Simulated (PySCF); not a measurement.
`c1(=O)ccccc(F)c1`, C$_{7}$H$_{5}$FO

Molfile (atoms numbered from 1):
```
C7H5FO
     RDKit          3D

 14 14  0  0  0  0  0  0  0  0999 V2000
   -1.5814    2.4034   -0.0205 O   0  0  0  0  0  0  0  0  0  0  0  0
   -0.9728    1.3431   -0.0101 C   0  0  0  0  0  0  0  0  0  0  0  0
   -1.7208    0.0873   -0.2004 C   0  0  0  0  0  0  0  0  0  0  0  0
   -1.3089   -1.2071   -0.2383 C   0  0  0  0  0  0  0  0  0  0  0  0
    0.0110   -1.7537   -0.1015 C   0  0  0  0  0  0  0  0  0  0  0  0
    1.1807   -1.0922    0.1049 C   0  0  0  0  0  0  0  0  0  0  0  0
    1.3671    0.3214    0.2355 C   0  0  0  0  0  0  0  0  0  0  0  0
    2.6471    0.6492    0.4341 F   0  0  0  0  0  0  0  0  0  0  0  0
    0.4788    1.3454    0.1904 C   0  0  0  0  0  0  0  0  0  0  0  0
   -2.7915    0.2822   -0.3303 H   0  0  0  0  0  0  0  0  0  0  0  0
   -2.0963   -1.9531   -0.3980 H   0  0  0  0  0  0  0  0  0  0  0  0
    0.0780   -2.8445   -0.1734 H   0  0  0  0  0  0  0  0  0  0  0  0
    2.1045   -1.6735    0.1860 H   0  0  0  0  0  0  0  0  0  0  0  0
    0.8954    2.3493    0.3216 H   0  0  0  0  0  0  0  0  0  0  0  0
  1  2  2  0
  2  3  1  0
  3  4  2  0
  4  5  1  0
  5  6  2  0
  6  7  1  0
  7  8  1  0
  7  9  2  0
  9  2  1  0
  3 10  1  0
  4 11  1  0
  5 12  1  0
  6 13  1  0
  9 14  1  0
M  END
```

Computed, not measured: PySCF, UKS PBE0/def2-SV(P) four-point reorganisation energy, gas phase. Geometry: PBE0/def2-SV(P).

Problem. What is the inner reorganisation energy for hole transfer, with the ionisation energy?

Solution. λ = 0.159 (surface of the oxidised species) + 0.172 (surface of the starting species) = 0.331 eV. The ionisation energy is 8.91 eV vertical and 8.76 eV adiabatic without zero-point energy; at the relaxed geometry of the oxidised species the two energies differ by 8.58 eV. Largest bond changes: C7–C9 1.356 → 1.395 Å, C5–C6 1.360 → 1.395 Å, C7–F8 1.336 → 1.304 Å, O1–C2 1.222 → 1.251 Å, C6–C7 1.432 → 1.404 Å. ⟨S²⟩ of the relaxed oxidised species 0.812.

Problem. What is the inner reorganisation energy for electron transfer, with the electron affinity?

Solution. λ = 0.224 (surface of the reduced species) + 0.216 (surface of the starting species) = 0.440 eV. The electron affinity is 0.70 eV vertical and 0.93 eV adiabatic without zero-point energy; at the relaxed geometry of the reduced species the two energies differ by 1.14 eV. Largest bond changes: C5–C6 1.360 → 1.419 Å, C3–C4 1.359 → 1.402 Å, C4–C5 1.435 → 1.393 Å, C6–C7 1.432 → 1.392 Å, C7–C9 1.356 → 1.388 Å. ⟨S²⟩ of the relaxed reduced species 0.766.

The highest occupied orbital of the reduced species is unbound in this basis, so its energies are rough.

Cost: the PySCF run behind this (14 atoms in its input) took 3.9 s on one thread of Arm Neoverse V1, with a peak memory of 0.74 GiB. The host was shared, so the time is rough.
